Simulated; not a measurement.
Results of a calculation; reference values are marked as such.
Pm I, 61 electrons, occupied as [Kr] 4d10 4f5 5p6 6s2 5f2 (not the ground configuration). Level of theory: Dirac Kohn-Sham, BLYP, spin-unpolarised, spherical densities, point nucleus; open shells are shared between the two j in proportion to 2j + 1 (a radial shooting solver on a logarithmic mesh with Libxc functionals).

Normalised radial functions P(r) = r R(r) (large component), r in bohr:

| r | 5s1/2 | 5p3/2 | 5f7/2 |
|---|---|---|---|
| 0.00136 | 0.0509 | 0.0010 | 0.0000 |
| 0.001918 | 0.0666 | 0.0019 | 0.0000 |
| 0.002685 | 0.0854 | 0.0036 | 0.0000 |
| 0.003757 | 0.1069 | 0.0067 | 0.0000 |
| 0.005299 | 0.1300 | 0.0125 | 0.0000 |
| 0.007415 | 0.1495 | 0.0226 | 0.0000 |
| 0.01038 | 0.1582 | 0.0396 | 0.0000 |
| 0.01452 | 0.1446 | 0.0669 | 0.0000 |
| 0.02048 | 0.0929 | 0.1082 | 0.0000 |
| 0.02866 | -0.0036 | 0.1592 | 0.0001 |
| 0.04011 | -0.1326 | 0.2066 | 0.0002 |
| 0.05657 | -0.2402 | 0.2157 | 0.0008 |
| 0.07917 | -0.2215 | 0.1364 | 0.0022 |
| 0.1108 | -0.0121 | -0.0518 | 0.0056 |
| 0.155 | 0.2824 | -0.2648 | 0.0131 |
| 0.2187 | 0.3372 | -0.2890 | 0.0270 |
| 0.306 | -0.0597 | 0.0208 | 0.0460 |
| 0.4282 | -0.5136 | 0.4174 | 0.0644 |
| 0.604 | -0.3197 | 0.3748 | 0.0712 |
| 0.8452 | 0.4623 | -0.2162 | 0.0574 |
| 1.183 | 0.9893 | -0.8048 | 0.0229 |
| 1.655 | 0.8179 | -0.8744 | -0.0304 |
| 2.334 | 0.3411 | -0.5038 | -0.1015 |
| 3.267 | 0.0718 | -0.1614 | -0.1819 |
| 4.571 | 0.0064 | -0.0253 | -0.2565 |
| 6.448 | 0.0002 | -0.0014 | -0.3031 |
| 9.023 | 0.0000 | 0.0000 | -0.3065 |
| 12.63 | 0.0000 | 0.0000 | -0.2398 |
| 17.67 | 0.0000 | 0.0000 | -0.1306 |
| 24.92 | 0.0000 | 0.0000 | -0.0443 |
| 34.88 | 0.0000 | 0.0000 | -0.0088 |

5s1/2 (empty): eigenvalue -58.460 eV, 4 radial nodes at r = 0.0284, 0.112, 0.295, 0.701 bohr, <r> = 1.40 bohr, 90 % of the charge inside 2.01 bohr. 5p3/2: eigenvalue -36.977 eV, 3 radial nodes at r = 0.102, 0.301, 0.762 bohr, <r> = 1.63 bohr, 90 % of the charge inside 2.36 bohr. 5f7/2: eigenvalue -0.377 eV, 1 radial node at r = 1.39 bohr, <r> = 9.81 bohr, 90 % of the charge inside 15.8 bohr.

Cost: the calculation behind this took 0.23 s of wall time on one thread (processor not recorded).
